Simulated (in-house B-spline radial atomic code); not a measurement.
Ionisation energies along the 44-electron series, configuration [Kr] 4d8, as differences of self-consistent energies. Dirac energy differences include first-order Breit, QED and recoil terms. NIST's values go from ground level to ground level; the uncertainty of those that are theory runs from under 0.1 % in few-electron ions to several per cent in heavy many-electron ones. Computed with a radial B-spline atomic code at the basis-set limit: Dirac-Hartree-Fock, average of the configuration, finite nuclei.

```csv
ion,configuration after,ionisation energy (eV),IE/(q+1)² (eV),Breit and QED recoil part (eV),tabulated value (eV),computed minus tabulated (eV)
Hf28+,[Kr] 4d7,1102.9,1.3114,-0.48727,1094,8.9
Ta29+,[Kr] 4d7,1168.1,1.2979,-0.53367,1160,8.1
W30+,[Kr] 4d7,1235.2,1.2853,-0.58266,1230.4,4.8
Re31+,[Kr] 4d7,1303.9,1.2734,-0.63431,1294,9.9
Os32+,[Kr] 4d7,1374.5,1.2621,-0.68869,1364,10.5
Ir33+,[Kr] 4d7,1446.8,1.2515,-0.74588,1436,10.8
Pt34+,[Kr] 4d7,?,?,?,?,?
Au35+,[Kr] 4d7,1596.7,1.232,-0.8689,1584,12.7
Hg36+,[Kr] 4d7,1674.3,1.223,-0.93485,1661,13.3
Tl37+,[Kr] 4d7,1753.6,1.2144,-1.0039,1740,13.6
Pb38+,[Kr] 4d7,1834.8,1.2063,-1.076,1819,15.8
Bi39+,[Kr] 4d7,1917.7,1.1985,-1.1514,1902,15.6
Po40+,[Kr] 4d7,2002.3,1.1911,-1.2301,1986,16.3
At41+,[Kr] 4d7,2088.8,1.1841,-1.312,2071,17.8
Rn42+,[Kr] 4d7,2177.0,1.1774,-1.3974,2158,19.0
Fr43+,[Kr] 4d7,?,?,?,?,?
Ra44+,[Kr] 4d7,?,?,?,?,?
Ac45+,[Kr] 4d7,2452.3,1.1589,-1.6746,2430,22.3
Th46+,[Kr] 4d7,2547.6,1.1533,-1.7743,2524,23.6
Pa47+,[Kr] 4d7,2644.7,1.1479,-1.8778,2620,24.7
U48+,[Kr] 4d7,2743.7,1.1427,-1.9851,2718,25.7
Np49+,[Kr] 4d7,2844.3,1.1377,-2.0962,2817,27.3
```

Problem. Fill in the row of Pt34+.

Solution. ionisation energy (eV): 1520.8; IE/(q+1)² (eV): 1.2415; Breit and QED recoil part (eV): -0.80592; tabulated value (eV): 1509; computed minus tabulated (eV): 11.8.

Problem. Fill in the row of Fr43+.

Solution. ionisation energy (eV): 2267.0; IE/(q+1)² (eV): 1.171; Breit and QED recoil part (eV): -1.4862; tabulated value (eV): 2247; computed minus tabulated (eV): 20.0.

Problem. Fill in the row of Ra44+.

Solution. ionisation energy (eV): 2358.7; IE/(q+1)² (eV): 1.1648; Breit and QED recoil part (eV): -1.5786; tabulated value (eV): 2338; computed minus tabulated (eV): 20.7.

Where a p, d or f electron is removed, the computed value is a mean over both j, so part of the spin-orbit splitting enters the gap to the tabulated one, beside averaging over terms, missing correlation and the tabulated value's own uncertainty.

Time and hardware: 44 timed runs behind this needed 0.41 to 1.3 s of wall time each (median 0.71 s), on one thread (processor not recorded).
